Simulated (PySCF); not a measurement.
# One change at a time: excitation energies

Computed with TDDFT CAM-B3LYP/def2-SVPD, vertical, gas phase, core orbitals frozen in the response in PySCF 2.14.0, density-fitted response routines. Geometries: GFN2-xTB; one conformer of each isolated species. Triplets are in the Tamm–Dancoff approximation.

Parent: `C#Cc1pccs1`, with lowest singlet excitation energy 4.23 eV, lowest triplet energy 2.50 eV, mean static polarisability 101.8 au, HOMO–LUMO gap 6.78 eV, LUMO energy -1.04 eV, HOMO energy -7.83 eV. Its spectrum: 293 nm (f 0.204); 260 nm (f 0.002); 256 nm (f 0.077); 237 nm (f 0.004); 230 nm (f 0.001).

Give the shifts from the parent for: H replaced by OCH3 (`C#Cc1pcc(OC)s1`); H replaced by CN (`C#Cc1pc(C#N)cs1`); H replaced by C2H5 (`C#Cc1pc(CC)cs1`); H replaced by CH3 (`C#Cc1pcc(C)s1`); H replaced by SiH3 (`C#Cc1pcc([SiH3])s1`); H replaced by ethynyl (`C#Cc1csc(C#C)p1`); H replaced by OCH3 (`C#Cc1pc(OC)cs1`).

| change | SMILES | Δ S1 (eV) | Δ T1 (eV) | Δ α (au) | Δ gap (eV) | Δ LUMO (eV) | Δ HOMO (eV) |
| --- | --- | --- | --- | --- | --- | --- | --- |
| H replaced by OCH3 | C#Cc1pcc(OC)s1 | -0.28 | -0.21 | +20.5 | -0.32 | +0.15 | +0.47 |
| H replaced by CN | C#Cc1pc(C#N)cs1 | +0.01 | +0.01 | +17.9 | +0.03 | -0.60 | -0.63 |
| H replaced by C2H5 | C#Cc1pc(CC)cs1 | -0.03 | -0.02 | +26.8 | -0.02 | +0.06 | +0.08 |
| H replaced by CH3 | C#Cc1pcc(C)s1 | -0.14 | -0.12 | +14.4 | -0.17 | +0.07 | +0.24 |
| H replaced by SiH3 | C#Cc1pcc([SiH3])s1 | -0.10 | -0.04 | +30.6 | -0.12 | -0.11 | 0.00 |
| H replaced by ethynyl | C#Cc1csc(C#C)p1 | -0.05 | 0.00 | +27.9 | -0.01 | -0.16 | -0.15 |
| H replaced by OCH3 | C#Cc1pc(OC)cs1 | -0.28 | -0.03 | +20.1 | -0.21 | -0.03 | +0.17 |

S1 falls most with H replaced by OCH3 (-0.28 eV), and none raises it by more than 0.03 eV. S1 is simply the lowest singlet of each species and needn't be the same kind of state throughout. Over these 7 changes the shifts of S1 and of the HOMO–LUMO gap correlate with r = 0.95.

Timing: 8 timed runs behind this (TDDFT CAM-B3LYP/def2-SVPD; inputs of 10 to 16 atoms) took 31 s to 3 min of wall time each (median 64 s), on one thread of Arm Neoverse V1 or Intel Xeon Platinum 8259CL (where recorded). Some hosts were shared with other jobs, which can slow a run.
